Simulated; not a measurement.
Coupled-cluster diagnostics for BH2(NCS) (CH2BNS).

Geometry of the singlet (B3LYP-D4/def2-TZVP):

| atom | x (Å) | y (Å) | z (Å) |
| --- | --- | --- | --- |
| B1 | 0.1802 | 0.7054 | -0.9123 |
| H2 | -0.3269 | 0.4369 | -1.9550 |
| H3 | 0.8649 | 1.6683 | -0.7688 |
| N4 | -0.0362 | -0.1407 | 0.1833 |
| C5 | -0.2201 | -0.8608 | 1.1138 |
| S6 | -0.4620 | -1.8091 | 2.3391 |

Correlated methods freeze 8 core orbitals.

Q: Estimate the CCSD(T) correlation energy, the shares of MP2 and (T), T1 and the reference's ⟨S²⟩ for: charge 0, singlet, own geometry in def2-TZVPP; charge 0, singlet, own geometry in def2-TZVPD; charge 1, doublet, vertical in def2-TZVPP; charge -1, doublet, vertical in def2-TZVPD; and the rough time on 4 threads of Arm Neoverse V2 on a shared host.

A: 
```
                          state       basis  correlation (eV)  MP2 share (%)  (T) share (%)     T1  ⟨S²⟩ (pure)  wall time                        remarks
charge 0, singlet, own geometry  def2-TZVPP           -18.078           91.7            5.3  0.018  0.00 (0.00)       13 s                              –
charge 0, singlet, own geometry  def2-TZVPD           -17.985           91.5            5.3  0.018  0.00 (0.00)       18 s                              –
    charge 1, doublet, vertical  def2-TZVPP           -16.890           87.8            5.0  0.034  0.93 (0.75)       47 s  spin-contaminated (⟨S²⟩ 0.93)
   charge -1, doublet, vertical  def2-TZVPD           -18.573           90.5            5.2  0.025  0.86 (0.75)    5.3 min  spin-contaminated (⟨S²⟩ 0.86)
```
Customary marks for T1 are 0.02 (closed shells), 0.045 (open shells) and about 0.05 (3d metals). T1 exceeds 0.02 in 2 of 4 rows and 0.045 in 0; the higher it lies, the less the single-reference result can be trusted.
